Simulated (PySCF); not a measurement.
# Stationary points of HLrO

Computed with PBE0/[Lr Stuttgart RSC 1997 with ECP60, O def2-TZVP, H def2-TZVP], scalar-relativistic core potentials, density fitting, no spin–orbit coupling, PySCF.

Relaxations began from a few typed shapes. The search is not exhaustive: other isomers or separated fragments can lie lower, and high-lying points may rest on an excited occupation.

Question: Order these stationary points by electronic energy, lowest first, in kJ/mol from the lowest minimum.
A. singlet C∞v: Lr–H 2.114 Å, Lr–O 1.850 Å; H–Lr–O 180.0°
B. singlet Cs: Lr–H 1.921 Å, Lr–O 1.827 Å; H–Lr–O 101.5°

Answer: B (0.0), A (106.2).

Question: Which of them are minima?

Answer: By energy in kJ/mol, 0.0: minimum; 106.2: saddle point, 2 imaginary modes.

For the lowest minimum: no spin–orbit coupling is included, which matters more the heavier the element.

Of two timed runs behind this (inputs of 3 atoms), the shorter needed 26 s of wall time and the longer 88 s, on 2 to 4 threads of Arm Neoverse V2 (where recorded). Some hosts were shared with other jobs, which can slow a run.
